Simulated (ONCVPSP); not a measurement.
# Transferability test, ONCV potential for hafnium

ONCVPSP 4.0.1 input, shortened (lines: element, Z, core and valence counts, functional; n l f; lmax; l rc ep ncon nbas qcut; lloc lpopt rc5 dvloc0; l nproj debl; icmod fcfact rcfact), PBE, fully relativistic:

```
  Hf 72.00   10    5        4      upf
    1    0    2.00
    2    0    2.00
    2    1    6.00
    3    0    2.00
    3    1    6.00
    3    2   10.00
    4    0    2.00
    4    1    6.00
    4    2   10.00
    4    3   14.00
    5    0    2.00
    5    1    6.00
    5    2    2.00
    6    0    1.00
    6    1    1.00
    2
    0    1.85    0.00    5    9    7.10
    1    1.90    0.00    4    7    6.90
    2    2.35    0.00    4    8    6.50
    4    5    1.35    3.00
    0    3    2.50
    1    2    3.10
    2    2    2.80
    0    0.00    0.00
```

Open shells are filled in proportion to 2j + 1.

Energies are relative to the spin-unpolarised reference configuration 5s2 5p6 5d2 6s1 6p1; without spin polarisation the order of configurations can differ from experiment. Not all tests gave a result: 1 of 4 tests not solved or not reliable.

```tsv
valence configuration	charge	ΔE all-electron (eV)	error AE − PS (meV)
5s2 5p6 5d2 6s2 6p0	0	-3.799	+1.7
5s2 5p6 5d2 6s1 6p0	+1	4.181	+1.7
5s2 5p6 5d2 6s0 6p0	+2	18.362	+19
```

Cost: the ONCVPSP run behind this took 11 s of wall time on one thread (processor not recorded).
